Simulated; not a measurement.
`B/C=C/B` + `[SH][GaH][Cl]` → `B[S][GaH][Cl]` + `BC=C` at 600 K and 1 bar (ligand exchange at a B–C bond).

Program: an electronic-structure code. Geometries: PBE0-D4/def2-TZVP. ΔE: electronic, gas phase. CBS: MP2 limit from def2 TZ/QZ plus the TZ coupled-cluster correction, frozen cores. For Ga outer-core shells are correlated without core-valence functions, which leaves a few kJ/mol of doubt a bond. Scalar relativity is left out up to krypton. One conformer a species, not always the lowest.

```csv
species,CCSD(T)/CBS energy (Eh),H − E (kJ/mol),S (J/(mol·K))
`B/C=C/B`,-129.23773,245.6,381.2
`[SH][GaH][Cl]`,-2782.78263,87.0,371.4
`B[S][GaH][Cl]`,-2808.18728,134.5,425.3
`BC=C`,-103.86193,203.8,322.8
```

H − E and S are ideal-gas, rigid-rotor, harmonic terms from PBE0-D4/def2-TZVP, for one conformer and one mirror image of each species. 1 Eh = 2625.50 kJ/mol, R = 8.31446 J/(mol·K).

Problem. By hand: ΔE, ΔH, ΔS and ΔG.

Solution. ΔE = (-2808.18728) + (-103.86193) − (-129.23773) − (-2782.78263) = -0.02885 Eh = -75.7 kJ/mol. Δ(H − E) = 134.5 + 203.8 − 245.6 − 87.0 = 5.7, so ΔH = -70.0 kJ/mol. ΔS = 425.3 + 322.8 − 381.2 − 371.4 = -4.5 J/(mol·K). ΔG = -70.0 − 600 × (-4.5)/1000 = -67.3 kJ/mol.

Problem. By hand: the equilibrium constant, and the temperature at which ΔG would vanish if ΔH and ΔS stayed fixed.

Solution. log₁₀ K = −ΔG/(RT ln 10) = 5.9. ΔG = 0 at ΔH/ΔS = 15556 K, far beyond where these terms or the molecules hold.

The number of gas molecules stays the same, so ΔS is small and ΔH decides. A doubt of 5 kJ/mol in ΔE shifts log₁₀ K by 0.4 here. Other conformers and mirror images would add mixing entropy, several J/(mol·K) or more a flexible species. Modes under 60 cm⁻¹, often nearly free rotors, make the harmonic entropy too high. These are equilibria of isolated gas molecules and say nothing of rates. Largest T1 diagnostic: 0.013 (customary marks: 0.02 for closed shells, 0.045 for open ones).

Wall-clock times of runs on species here (5 to 10 atoms): PBE0-D4/def2-TZVP relaxation (4 runs), 9 to 61 s each; PBE0-D4/def2-TZVP vibrational analysis (4 runs), 58 s to 2.7 min each. They ran on 2 threads of Arm Neoverse V1 (where recorded). Some hosts were shared, so the times are rough. The program was a development build.
